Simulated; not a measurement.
The numbers below are computed, except where a source is named.
As5+, configuration [Ar] 3d10.

Code: a radial shooting solver on a logarithmic mesh with Libxc functionals. Model: scalar-relativistic Kohn-Sham, LB94 model potential, spin-polarised, spherical densities, finite nucleus; Fermi nuclear charge, rms radius 4.0968 fm.

Energy parts (eV):
part                   energy
kinetic             62770.105
electron-nucleus  -146235.237
Hartree             24347.312
(The LB94 potential has no energy functional, so no total or exchange-correlation energy is given.)

Orbitals (lengths in bohr, moments of r in powers of bohr; <r^-3> diverges for s and p1/2; r(max) is where P^2 peaks):
\begin{tabular}{lrrrrrr}
orbital & occ. & eigenvalue (eV) & <r> & <r^-3> & <r^2> & r(max) \\ \hline
1s & 2 & -11885.18 & 0.04540 & - & 0.002773 & 0.02973 \\
2s & 2 & -1585.334 & 0.2021 & - & 0.04813 & 0.1699 \\
2p & 6 & -1403.440 & 0.1764 & 1121 & 0.03809 & 0.1360 \\
3s & 2 & -269.8779 & 0.5993 & - & 0.4136 & 0.5220 \\
3p & 6 & -213.6317 & 0.6166 & 154.3 & 0.4462 & 0.5209 \\
3d & 10 & -120.7310 & 0.6598 & 17.72 & 0.5414 & 0.4723 \\
\end{tabular}

The highest occupied level is 3d at -120.73 eV. Summed over all electrons, <r^2> = 9.249 bohr^2, which gives a Langevin (diamagnetic) susceptibility term of -7.33 x 10^-6 cm^3/mol.

Time and hardware: the calculation behind this took 0.7 s (wall time) on one thread (processor not recorded).
